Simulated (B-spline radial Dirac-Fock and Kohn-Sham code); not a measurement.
## Compton profile of Ra⁴¹⁺

System: radium as Ra⁴¹⁺, configuration [Kr] 4d10 4f1.

Method: the impulse approximation on relativistic Hartree-Fock (Dirac-Fock) wave functions, averaged over the configuration. Computed with a radial B-spline solver. pz is in atomic units of momentum; subshell profiles are per electron, for a selection of subshells; open shells are spread over both j values by their weights.

```
 pz   J total   J 3s1/2   J 3d5/2   J 4d3/2   J 4f7/2
  0     2.055    0.0616    0.0262    0.0557    0.0426
0.5     2.050    0.0613    0.0262    0.0557    0.0426
0.6     2.048    0.0612    0.0262    0.0557    0.0426
0.8     2.043    0.0609    0.0262    0.0557    0.0426
  1     2.036    0.0605    0.0262    0.0557    0.0426
1.2     2.028    0.0600    0.0262    0.0557    0.0426
1.4     2.018    0.0594    0.0262    0.0557    0.0426
1.6     2.006    0.0587    0.0262    0.0557    0.0426
1.8     1.993    0.0580    0.0262    0.0557    0.0426
  2     1.979    0.0572    0.0262    0.0557    0.0426
2.5     1.935    0.0549    0.0262    0.0555    0.0426
  3     1.880    0.0521    0.0262    0.0552    0.0426
  4     1.742    0.0458    0.0262    0.0535    0.0424
  5     1.570    0.0389    0.0262    0.0496    0.0418
  7     1.195    0.0255    0.0258    0.0354    0.0380
 10    0.7662    0.0115    0.0239    0.0132    0.0257
 15    0.4391   0.00496    0.0172   0.00296   0.00825
 20    0.2735   0.00471   0.00993   0.00271   0.00213
 30    0.1139   0.00197   0.00240   0.00103  0.000152
 40   0.05432  0.000432  0.000542  0.000266  1.52e-05
 60   0.01763  0.000152  3.78e-05  2.10e-05    < 1e-6
100  0.004027  7.71e-05    < 1e-6    < 1e-6    < 1e-6
```

J(0) = 2.055. The 4d5/2 subshell gives the largest part, 17 %.

Mean momentum ⟨p⟩ by subshell (a.u.): 1s1/2 102, 2s1/2 36.5, 2p1/2 47.5, 2p3/2 39.2, 3s1/2 18.4, 3p1/2 21.8, 3p3/2 19.4, 3d3/2 23.3, 3d5/2 22.5, 4s1/2 10.6, 4p1/2 11.9, 4p3/2 11.0, 4d3/2 12.5, 4d5/2 12.2, 4f5/2 13.6, 4f7/2 13.4.
